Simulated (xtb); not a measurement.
H2ClSi, charge +1, singlet, geometry from GFN2-xTB (a state made from the parent by changing its charge). Base run: xtb with GFN0-xTB.

Here is a job for xtb.
```
$ xtb mol.xyz --gfn 0 --chrg 1 --json

# file mol.xyz
4

Si    -0.94269567     0.01012546    -0.02707879
Cl     0.98099277    -0.01053681     0.02817887
H     -1.72598901     1.23865864    -0.06654742
H     -1.75314884    -1.20128934    -0.03339030
```

Each row names what was changed in the base input (with any setting that the change needs).

```csv
change,ΔE vs base (mEh),HOMO-LUMO gap (eV)
base,0.000,4.39
etemp = 5000,-0.627,4.39
etemp = 10000,-17.984,4.39
etemp = 10,0.000,4.39
```
